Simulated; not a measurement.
Program: an electronic-structure code.

Input:

```yaml
crystal:
  periodic: [false, false, false]
  atoms:
    - { symbol: C, position_ang: [-1.13393, 0.700517, -0.305026] }
    - { symbol: Cd, position_ang: [0.530378, -0.4379, 0.251685] }
    - { symbol: O, position_ang: [2.035463, -1.573892, 0.859709] }
    - { symbol: H, position_ang: [-1.960039, 0.052126, -0.590034] }
    - { symbol: H, position_ang: [-0.88869, 1.339187, -1.151387] }
    - { symbol: H, position_ang: [-1.457199, 1.330799, 0.520979] }
    - { symbol: H, position_ang: [2.874028, -1.410847, 0.414073] }
basis:
  gaussian: { orbitals: def2-mTZVP }
hamiltonian:
  xc: cam_b3lyp
  dispersion: d4
neb:
  order_check: false
  images: 7
  f_tol: 0.03
  max_iterations: 8
  initial_path: linear
  final_atoms:
    - { symbol: C, position_ang: [-1.13705043, 0.698432, -0.30133473] }
    - { symbol: Cd, position_ang: [0.65363498, -0.32767876, 0.0464365] }
    - { symbol: O, position_ang: [2.390507, -1.25506227, 0.26857112] }
    - { symbol: H, position_ang: [-1.94383786, -0.0036509, -0.50177288] }
    - { symbol: H, position_ang: [-1.03498263, 1.3615989, -1.15811788] }
    - { symbol: H, position_ang: [-1.40543437, 1.29598631, 0.56758925] }
    - { symbol: H, position_ang: [2.47717431, -1.76963528, 1.07862761] }
  spring: -5.0
```

Command:

```bash
$ dft run input.yaml --threads 2 --pin off --max-ram 3072MiB --backend cpu --events-out ev --progress --plain --runs-dir out
```

Task: What happens when this is run?

Result: The program refused the input.

```
Error: invalid value for `neb.spring`: must be finite and > 0; got -5 eV/Å²
```

Timing: the CAM-B3LYP-D4/def2-mTZVP path search behind this (7 atoms in its input) lasted 0.02 s of wall time on 2 threads of Arm Neoverse V2. The host was shared with other jobs. The program was a development build.
